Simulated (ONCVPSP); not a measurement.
# copper (Cu): ONCV pseudisation with LDA (Perdew-Zunger), fully relativistic reference atom.

```
Element                 : Cu (Z = 29)
Generator               : ONCVPSP 4.0.1
Type                    : optimised norm-conserving Vanderbilt (ONCV)
Functional              : LDA (Perdew-Zunger)
Relativity              : fully relativistic
Frozen core             : [Ne]
Valence charge          : 19
Reference configuration : 3s2 3p6 3d9 (charge +2)
Partial waves           : 3s: rc 0.65 bohr, ncon 4, nbas 8, qcut 12.4 1/bohr, 2 projectors, debl 2.1 Ha; 3p: rc 0.95 bohr, ncon 3, nbas 8, qcut 18.2 1/bohr, 2 projectors, debl 2.4 Ha; 3d: rc 0.85 bohr, ncon 5, nbas 9, qcut 21.7 1/bohr, 2 projectors, debl 0.6 Ha
Local potential         : polynomial inside 0.55 bohr (lpopt 3, dvloc0 1 Ha)
Core correction         : Teter function, fcfact 4, rcfact 1.25
```

Open shells are filled in proportion to 2j + 1.

In the s channel the program set the typed energies aside and used -5.136, 0.250 Ha. In the p channel the program set the typed energies aside and used -3.553, 0.250 Ha (j = l + 1/2; the other j can differ). In the d channel the program set the typed energies aside and used -1.097, 0.250 Ha (j = l + 1/2; the other j can differ).

All-electron outer shells of the reference configuration (LDA (Perdew-Zunger), scalar-relativistic, ld1.x):

| shell | level (eV) | outermost node (bohr) | outermost maximum (bohr) |
| --- | --- | --- | --- |
| 3s | -139.79 | 0.29 | 0.61 |
| 3p | -97.57 | 0.26 | 0.62 |
| 3d | -29.98 | – | 0.60 |

Results:

```
Cutoffs needed             : 158 Ha and 214 Ha (the cutoffs (Ha) at which the residual kinetic energy of the hardest occupied pseudo-wave falls to 1 and 0.1 mHa per electron)
Ghost test                 : no bound ghost flagged; GHOST(+) flags only above 600 eV
Configuration tests        : 1 of 4 tests not solved or not reliable
rms error of d²Exc/dni dnj : 11.57 mHa without and 10.22 mHa with the model core
```

Generation and tests took about 7.1 s on one core of a shared server CPU.
